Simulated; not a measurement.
Reaction (ligand exchange at the Si–C bond): `BB(C)C[SiH3]` + `OC(O)(O)O` → `OC(O)(O)O[SiH3]` + `BB(C)C`

Gas-phase electronic energies from the program, PBE0-D4/def2-TZVP geometries. CBS: MP2 limit from def2 TZ/QZ plus the TZ coupled-cluster correction, frozen cores. Functionals use def2-TZVPP. B3LYP here is the variant with VWN-RPA as its local correlation; programs differ in this. Each species was taken in one conformer, which may not be the lowest.

```tsv
level	ΔE (kcal/mol)	difference from CCSD(T)/CBS
PBE-D4	-13.7	2.8
r2SCAN-D4	-16.4	0.1
PBE0-D4	-14.3	2.2
B3LYP-D4	-17.4	-0.9
ωB97X-V	-16.9	-0.4
ωB97M-V	-16.6	-0.1
B2PLYP	-17.8	-1.3
PBE	-14.1	2.4
r2SCAN	-16.5	0.0
PBE0	-14.7	1.8
B3LYP	-18.0	-1.5
HF/def2-TZVPP	-21.2	-4.7
MP2/def2-TZVPP	-16.5	0.0
SCS-MP2/def2-TZVPP	-17.6	-1.1
CCSD/def2-TZVPP	-17.0	-0.5
CCSD(T)/def2-TZVPP	-16.4	0.1
HF/def2-QZVPP	-21.5	-5.0
MP2/def2-QZVPP	-16.7	-0.2
SCS-MP2/def2-QZVPP	-17.8	-1.3
HF/CBS(def2)	-21.5	-5.0
MP2/CBS(def2)	-16.7	-0.2
CCSD/CBS(def2)	-17.2	-0.7
CCSD(T)/CBS	-16.5	0
```

Largest T1 diagnostic among the species: 0.012.

In def2-TZVPP, CCSD(T) changes the Hartree–Fock value by +4.8 kcal/mol (the triples alone add +0.6 kcal/mol) and MP2 changes it by +4.7 kcal/mol.

CCSD(T)/CBS has its own doubt, a few kJ/mol and more with outer-core shells, so smaller differences from it don't rank the levels.

Wall times of runs on species here (9 to 15 atoms): PBE-D4/def2-TZVPP single point (4 runs), 1.5 to 3 s each; r2SCAN-D4/def2-TZVPP single point (4 runs), 2.3 to 6 s each; PBE0-D4/def2-TZVP relaxation (4 runs), 11 to 29 s each; CCSD(T)/def2-TZVPP single point (4 runs), 3.1 to 5.7 min each. They ran on 2 to 4 threads of various AMD EPYC and Arm Neoverse processors. The hosts were shared with other jobs. The program was a development build.
